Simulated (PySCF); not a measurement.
Ground-state electric properties of a mixed set of molecules.

All values: CAM-B3LYP/def2-SVPD (PySCF) at PBE0-D3(BJ)/def2-SVP geometries, gas phase, one conformer each. Core orbitals are frozen in the response; Δα² is half the sum of the squared differences of the principal polarisabilities. The calculation is non-relativistic, for arsenic too.

Question: Rank by HOMO energy, lowest first.
A. `[SiH3][SiH2]Nc1ccccc1`
B. `Fc1ccco1`
C. `C[AsH]Cc1ccccc1`
D. `FC(F)=C(F)[C@@H]1CCN[SiH2]1`

Answer: D (-8.21 eV), B (-8.05 eV), C (-7.90 eV), A (-7.19 eV).

Question: Rank by mean static polarisability, highest first.
A. `Fc1ccco1`
B. `[SiH3][SiH2]Nc1ccccc1`
C. `FC(F)=C(F)[C@@H]1CCN[SiH2]1`
D. `C[AsH]Cc1ccccc1`

Answer: B (20.23 Å³), D (18.52 Å³), C (13.87 Å³), A (6.98 Å³).

Question: Rank by HOMO–LUMO gap, highest first.
A. `FC(F)=C(F)[C@@H]1CCN[SiH2]1`
B. `Fc1ccco1`
C. `[SiH3][SiH2]Nc1ccccc1`
D. `C[AsH]Cc1ccccc1`

Answer: B (9.34 eV), A (9.20 eV), D (8.52 eV), C (7.94 eV).

All values together:

```csv
SMILES,formula,μ (D),HOMO (eV),LUMO (eV),α (Å³),Δα (Å³),electrons,α per electron (Å³),ΔSCF removal energy (eV)
[SiH3][SiH2]Nc1ccccc1,C6H11NSi2,0.99,-7.19,0.75,20.23,9.00,82,0.247,7.71
Fc1ccco1,C4H3FO,1.77,-8.05,1.29,6.98,3.29,44,0.159,9.03
C[AsH]Cc1ccccc1,C8H11As,0.84,-7.90,0.62,18.52,7.75,92,0.201,8.49
FC(F)=C(F)[C@@H]1CCN[SiH2]1,C5H8F3NSi,3.01,-8.21,0.99,13.87,4.27,86,0.161,8.92
```

Conformers: `[SiH3:1][SiH2:2][NH:3][c:4]1[cH:5][cH:6][cH:7][cH:8][cH:9]1` with Si1–Si2–N3–C4 61°, Si2–N3–C4–C5 -173°; `[CH3:1][AsH:2][CH2:3][c:4]1[cH:5][cH:6][cH:7][cH:8][cH:9]1` with C1–As2–C3–C4 -69°, As2–C3–C4–C5 105°; `[F:1][C:2]([F:3])=[C:4]([F:5])[C@@H:6]1[CH2:7][CH2:8][NH:9][SiH2:10]1` with C2–C4–C6–C7 -120°, C4–C6–C7–C8 -163°, C6–C7–C8–N9 42°, C7–C8–N9–Si10 -27°, C8–N9–Si10–C6 4°.

Run times: 4 timed runs behind this (TDDFT CAM-B3LYP/def2-SVPD; inputs of 9 to 20 atoms) took 21 s to 12 min of wall time each, on one thread of Arm Neoverse V2 or Intel Xeon 6975P-C (where recorded). Some hosts were shared with other jobs.
